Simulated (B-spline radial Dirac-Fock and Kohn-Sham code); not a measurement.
# Widths and yields of inner-shell holes in Th⁴⁺

System: the Th⁴⁺ ion in the configuration [Xe] 4f14 5d10 6s2 6p6.

Level of theory: a relativistic independent-particle model: LDA orbitals of the hole state, radiative multipoles to third order, Auger rates from the Coulomb interaction with a continuum orbital, Dirac-Fock energies; a radial atomic solver.

Partial widths are in eV. Coster-Kronig decay leaves a hole in the same principal shell; its rates are the weakest part of the model, often 1.5 to 2.5 times too large and more for N holes. Holes without an open Auger channel, or with an unreliable SCF state, are not listed.

| hole | radiative | Auger | Coster-Kronig | total | fluorescence yield | lifetime (fs) |
| --- | --- | --- | --- | --- | --- | --- |
| 1s | 83.2 | 1.98 | 0 | 85.2 | 0.977 | 0.00773 |
| 2s | 2.20 | 2.21 | 11.2 | 15.6 | 0.141 | 0.0422 |
| 2p1/2 | 3.79 | 3.09 | 0.842 | 7.73 | 0.491 | 0.0852 |
| 2p3/2 | 3.22 | 4.48 | 0 | 7.70 | 0.419 | 0.0854 |
| 3s | 0.101 | 1.58 | 17.4 | 19.1 | 0.00528 | 0.0344 |
| 3p1/2 | 0.110 | 1.69 | 12.6 | 14.4 | 0.00764 | 0.0456 |
| 3p3/2 | 0.122 | 2.31 | 7.99 | 10.4 | 0.0117 | 0.0632 |
| 3d3/2 | 0.154 | 3.12 | 0.0370 | 3.31 | 0.0463 | 0.199 |
| 3d5/2 | 0.143 | 3.33 | 0 | 3.47 | 0.0411 | 0.189 |
| 4s | 0.00553 | 0.389 | 11.7 | 12.1 | 0.000459 | 0.0546 |
| 4p1/2 | 0.00701 | 0.424 | 12.8 | 13.2 | 0.000530 | 0.0498 |
| 4p3/2 | 0.00497 | 0.478 | 7.36 | 7.85 | ? | ? |
| 4d3/2 | 0.00353 | 0.582 | 5.43 | 6.01 | 0.000587 | 0.109 |
| 4d5/2 | 0.00276 | 0.666 | 5.05 | 5.72 | 0.000482 | 0.115 |
| 4f5/2 | 9.49e-05 | 0.0918 | 0 | 0.0919 | 0.00103 | 7.16 |
| 4f7/2 | 8.68e-05 | 0.0644 | 0 | 0.0645 | 0.00135 | 10.2 |

Question: What are the fluorescence yield and the lifetime of the 4p3/2 hole?

Answer: The yield is the radiative width over the total, 0.000633, and the lifetime is ħ/Γ = 0.0839 fs.

Values without a named source are computed, but for edge energies of neutral atoms, which are taken from tables.
